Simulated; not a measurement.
C2H6BrNSi can be A, `C=C(Br)N[SiH3]`, or B, `C[Si]1(Br)CN1`.

Computed with an electronic-structure code on PBE0-D4/def2-TZVP structures; ΔE is electronic, products minus reactants. CCSD(T)/CBS is the MP2 limit (def2-TZVPP, def2-QZVPP) plus CCSD(T) − MP2 in def2-TZVPP, frozen cores. DFT in def2-TZVPP. B3LYP here is the variant with VWN-RPA as its local correlation; programs differ in this. For Br outer-core shells are correlated without core-valence functions, which leaves a few kJ/mol of doubt a bond. Scalar relativity is left out up to krypton. Each species was taken in one conformer, which may not be the lowest.

Which isomer does CCSD(T)/CBS put lower? Give the gap. (An estimate is asked.)

Computed: B, by 117.7 kJ/mol.

Give E(B) − E(A) in kJ/mol with CCSD/def2-TZVPP, PBE0-D4, CCSD(T)/def2-TZVPP, B2PLYP, ωB97M-V, B3LYP, r2SCAN-D4. (Best estimate.)

The calculation gave: CCSD/def2-TZVPP -111.8, PBE0-D4 -126.8, CCSD(T)/def2-TZVPP -110.2, B2PLYP -108.5, ωB97M-V -122.9, B3LYP -103.8, r2SCAN-D4 -122.9. None reverses the order clearly.

Largest T1 diagnostic: 0.010.

From PBE to PBE0 (25 % exact exchange), in def2-TZVPP and without D4, E(B) − E(A) moves by −8.0 kJ/mol. In def2-TZVPP, CCSD(T) changes the Hartree–Fock value by −12.0 kJ/mol (the triples alone add +1.6 kJ/mol) and MP2 changes it by −20.7 kJ/mol.

Wall times of runs on species here (11 atoms): PBE0-D4/def2-TZVPP single point (2 runs), 4.9 s each; B97M-V/def2-TZVPP single point, 14 s; PBE0-D4/def2-TZVP relaxation (2 runs), 60 to 86 s each; CCSD(T)/def2-TZVPP single point (2 runs), 5.9 to 6.3 min each. They ran on 4 threads of Arm Neoverse V1. The hosts were shared with other jobs. The program was a development build.
